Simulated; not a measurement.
A made-up structure of C$_{2}$H$_{6}$BO (charge +1), closed shell:

```
10
angstrom
B -0.7952 0.6237 -1.3162
C -0.0401 -0.1352 0.0240
C -0.1549 -1.5068 0.5696
O 1.0158 0.8623 0.8797
H -1.6371 -0.1029 -2.0303
H -0.5207 1.8993 -1.5977
H -0.8981 -2.2723 0.0005
H 0.4367 -1.9216 1.5408
H 1.0607 1.8596 0.4369
H 1.5330 0.6939 1.4927
```

It is relaxed with PBE-D4/def2-SVP and then PBE0-D4/def2-TZVP. Atoms count as bonded within 1.22 times the sum of their covalent radii (H–H: 0.88 Å). The end point is not checked to be a true minimum.

Task: Does its bonding change? (Judge from chemistry; the calculation decides.)

Result: Computed: No: no bond forms or breaks.

Where it ends: The first stage lowers the energy by 2.86 eV in 16 steps. It ends as C₂H₆BO ([BH2][C]([CH2])[OH2]), total charge +1:
```
atom    x (Å)    y (Å)    z (Å)
  B1  -0.6897   0.5484  -1.1910
  C2  -0.0597  -0.1112   0.0406
  C3  -0.1762  -1.3302   0.5388
  O4   0.7816   0.8203   0.8848
  H5  -1.3693  -0.1292  -1.8854
  H6  -0.4889   1.7050  -1.4075
  H7  -0.7726  -2.0408  -0.0219
  H8   0.2763  -1.6701   1.4653
  H9   0.8206   1.7108   0.4895
 H10   1.6779   0.4971   1.0868
```

Labels in which every atom is bracketed show which atoms are joined, not bond orders.

For scale, one of the runs: PBE0-D4/def2-TZVP relaxation, 160 basis functions, launched by `dft run in.yaml --threads 2 --pin off --events-out ev --progress --plain --max-ram 4352MiB`. The run took about 37 s on 2 CPU threads of an AMD EPYC 7B13 (shared host).
